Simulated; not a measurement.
Abridged output of a molecular run:

```
Functional definition: HF
1575 factors; integrals over basis functions are off by at most 1.2e-3 eV
mean field evaluation 1: about -5564.6206 eV, gradient 3.8e1 eV
mean field evaluation 2: about -5564.8298 eV, gradient 3.8e1 eV
mean field evaluation 4: about -5568.6928 eV, gradient 4.7e0 eV
mean field evaluation 8: about -5568.7661 eV, gradient 3.0e-1 eV
mean field -5568.76656112 eV, -204.6483964754 hartree, gradient 1.0e-6 eV, S^2 0.000000; 0 other end points of the search recorded, 0 dependent functions left out
5 core orbitals not correlated: weight in the atoms' cores, before any rotation towards them, 1.000 or more for the frozen orbitals, at most 0.000 for the correlated occupied ones
reference -5568.76656112 eV, -204.6483964754 hartree; 14, 14 occupied and 248, 248 virtual orbitals, 1575 factors
second order -21.43756884 eV of doubles, -0.00000000 eV of singles
cycle   1  -22.17114336 eV  change   -7.3e-1 eV  update   9.6e-2
cycle   2  -22.72380119 eV  change   -5.5e-1 eV  update   2.8e-2
cycle   3  -22.82636505 eV  change   -1.0e-1 eV  update   1.4e-2
cycle   4  -22.81801061 eV  change    8.4e-3 eV  update   3.6e-3
cycle   5  -22.81657378 eV  change    1.4e-3 eV  update   1.9e-3
cycle   6  -22.81693592 eV  change   -3.6e-4 eV  update   7.1e-4
cycle   7  -22.81657578 eV  change    3.6e-4 eV  update   3.3e-4
cycle   8  -22.81651288 eV  change    6.3e-5 eV  update   1.2e-4
cycle   9  -22.81657031 eV  change   -5.7e-5 eV  update   5.5e-5
cycle  10  -22.81656788 eV  change    2.4e-6 eV  update   2.1e-5
perturbative correction -0.84817397 eV, -0.0311698183 hartree
Total energy: -5592.43130296 eV, -205.5180596979 hartree
```

Its atoms:

```xyz
13

B     0.0912    1.2953   -1.4085
C    -0.4123    0.0563   -0.6226
C     0.0904   -0.0873    0.8421
B    -0.4005   -1.5192    1.1692
O     1.4941    0.0438    0.9218
H     0.9581    2.0155   -0.9941
H    -0.3773    1.5447   -2.4808
H    -0.0443   -0.7923   -1.2322
H    -1.5046   -0.0147   -0.6961
H    -0.4119    0.6868    1.4398
H     0.3478   -2.4469    1.0811
H    -1.5630   -1.6971    1.3905
H     1.7325    0.9150    0.5896
```

(1) Which basis set was used?
A. cc-pV(D+d)Z
B. def2-TZVPP
C. def2-QZVPP
D. def2-SVP

(2) Write the keys of the input that set method, charge and spin (a neutral closed shell needs none for the last two).

## Answers

(1) B. It gives 267 functions.

(2) 
```yaml
correlation: {method: ccsd_t}
```

Wall time of a run on this molecule (13 atoms): CCSD(T)/def2-TZVPP single point, 2 min. It ran on 4 threads of Arm Neoverse V2. The host was shared, and the program was a development build.
